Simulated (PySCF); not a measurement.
C₂H₅O, charge +1, singlet, at a GFN2-xTB geometry, with bond 4-1 at 2.4 times its length. Base run: CASSCF(4,6)/cc-pVDZ run with PySCF.

PySCF was given this input:
```python
from pyscf import gto, scf, mcscf
import numpy

mol = gto.Mole()
mol.atom = '''
    C    -0.040461    0.726125   -0.440623
    O     0.132139    0.009983    0.799334
    C    -0.003928   -0.734496   -0.428420
    H     2.090960    2.049541   -1.142676
    H    -0.976313    1.257962   -0.567089
    H    -0.911969   -1.314489   -0.545597
    H     0.910742   -1.245641   -0.712065
    H    -0.660867   -0.005022    1.377479
'''
mol.basis = 'cc-pvdz'
mol.charge = 1
mol.spin = 0
mol.verbose = 4
mol.build()

mf = scf.RHF(mol)
mf.kernel()
mc = mcscf.CASSCF(mf, 6, 4)
mc.fix_spin_(ss=0.0)
mc.kernel()
occ = numpy.linalg.eigvalsh(mc.fcisolver.make_rdm1(mc.ci, mc.ncas, mc.nelecas))[::-1]
ss = mc.fcisolver.spin_square(mc.ci, mc.ncas, mc.nelecas)[0]
print('natural occupations', occ.round(4), ' <S^2>', round(ss, 4))
```

Variants of this job, named by their change:

```csv
change,ΔE vs base (mEh),natural occupations,<S^2> of the state,core-seconds (rough)
base,0.000,1.97 1.47 0.53 0.02 0.00 0.00,0.00,9
"active space = 10 electrons, 9 orbitals",?,?,0.00,30
start = MP2 natural orbitals,-0.815,1.97 1.47 0.53 0.02 0.00 0.00,0.00,10
conv_tol = 1e-5,0.007,1.97 1.47 0.53 0.02 0.00 0.00,0.00,10
orbitals = fixed (CASCI); correction = SC-NEVPT2,?,?,0.00,1
correction = SC-NEVPT2,?,1.97 1.47 0.53 0.02 0.00 0.00,0.00,8
solver = newton,0.000,1.97 1.47 0.53 0.02 0.00 0.00,0.00,10
"active space = 6 electrons, 5 orbitals",6.560,2.00 1.98 1.46 0.54 0.02,0.00,30
fix_spin_ = off,0.000,1.97 1.47 0.53 0.02 0.00 0.00,0.00,9
"active space = 4 electrons, 3 orbitals",27.187,2.00 1.46 0.54,0.00,10
"active space = 2 electrons, 4 orbitals",26.584,1.47 0.53 0.00 0.00,0.00,9
```

Question: Fill in the missing entries.

Answer: 
- active space = 10 electrons, 9 orbitals, ΔE vs base (mEh): -73.034
- active space = 10 electrons, 9 orbitals, natural occupations: 2.00 1.98 1.97 1.97 1.47 0.54 0.03 0.03 0.02
- orbitals = fixed (CASCI); correction = SC-NEVPT2, ΔE vs base (mEh): -402.9
- orbitals = fixed (CASCI); correction = SC-NEVPT2, natural occupations: 2.00 1.53 0.47 0.00 0.00 0.00
- correction = SC-NEVPT2, ΔE vs base (mEh): -398.4

Active orbitals are taken around the Fermi level unless the row says otherwise; CASSCF can end in different local minima, and two programs can end on different orbitals. State-averaged rows give the lowest state.
